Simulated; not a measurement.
Reaction (formal hydrolysis of the Si–N bond): `N[SiH2][SiH2]CO` + H₂O → `OC[SiH2][SiH2]O` + NH₃

Program: an electronic-structure code. Geometries: PBE0-D4/def2-TZVP. ΔE: electronic, gas phase. CCSD(T)/CBS is the MP2 limit (def2-TZVPP, def2-QZVPP) plus CCSD(T) − MP2 in def2-TZVPP, frozen cores. This one scheme is used for every species. Functionals use def2-TZVPP. B3LYP here is the variant with VWN-RPA as its local correlation; programs differ in this. One conformer a species, not always the lowest.

```json
{"level": "r2SCAN", "ΔE (eV)": "-0.45"}
{"level": "B3LYP", "ΔE (eV)": "-0.48"}
```

Question: What does CCSD(T)/CBS give? (Best estimate.)

Answer: The calculation gave: -0.43 eV. The listed levels differ from it by -0.02, -0.05 eV.

Largest T1 diagnostic among the species: 0.012.

In def2-TZVPP, CCSD(T) changes the Hartree–Fock value by +0.10 eV (the triples alone add +0.01 eV) and MP2 changes it by +0.10 eV. The D4 term adds +0.03 eV with B3LYP and +0.02 eV with PBE0; it sums over pairs of atoms, weighted by their polarisabilities, and B3LYP, whose exchange is more repulsive, gets the larger term.

CCSD(T)/CBS has its own doubt, a few kJ/mol and more with outer-core shells, so smaller differences from it don't rank the levels.

Wall-clock times of runs on species here (3 to 14 atoms): PBE0-D4/def2-TZVPP single point (4 runs), 0.2 to 3.4 s each; CCSD(T)/def2-TZVPP single point (4 runs), 0.3 s to 4.3 min each. They ran on 2 to 4 threads of various AMD EPYC and Arm Neoverse processors (where recorded). Some hosts were shared, so the times are rough. The program was a development build.
